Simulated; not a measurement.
Compare A (`C=C1C[Si]1(O)Cl`) with its isomer B (`O[SiH](Cl)C1=CC1`).

Program: an electronic-structure code. Geometries: PBE0-D4/def2-TZVP. ΔE: electronic, gas phase. CCSD(T)/CBS adds triple-zeta CCSD(T) − MP2 to the extrapolated MP2 energy (def2 sets, frozen cores). Functionals use def2-TZVPP. B3LYP here is the variant with VWN-RPA as its local correlation; programs differ in this. Each species was taken in one conformer, which may not be the lowest.

Task: Which is lower in electronic energy at CCSD(T)/CBS, and by how much? (Estimate.)

Result: Computed: A, by 5.7 kcal/mol.

Task: Give E(B) − E(A) in kcal/mol with B2PLYP, CCSD(T)/def2-TZVPP, ωB97M-V, MP2/def2-TZVPP, PBE-D4, CCSD/def2-TZVPP, B3LYP. (Best estimate.)

Result: The calculation gave: B2PLYP 5.9, CCSD(T)/def2-TZVPP 6.0, ωB97M-V 6.2, MP2/def2-TZVPP 4.7, PBE-D4 8.2, CCSD/def2-TZVPP 5.5, B3LYP 6.5. None reverses the order clearly.

Largest T1 diagnostic: 0.011.

In def2-TZVPP, CCSD(T) changes the Hartree–Fock value by +3.6 kcal/mol (the triples alone add +0.5 kcal/mol) and MP2 changes it by +2.2 kcal/mol. From PBE to PBE0 (25 % exact exchange), in def2-TZVPP and without D4, E(B) − E(A) moves by −1.0 kcal/mol.

Wall-clock times of runs on species here (11 atoms): PBE-D4/def2-TZVPP single point (2 runs), 3.3 to 3.5 s each; B97M-V/def2-TZVPP single point, 13 s; PBE0-D4/def2-TZVP relaxation (2 runs), 57 to 90 s each; CCSD(T)/def2-TZVPP single point (2 runs), 4.6 to 5.7 min each. They ran on 4 threads of Arm Neoverse V1. The hosts were shared, and the program was a development build.
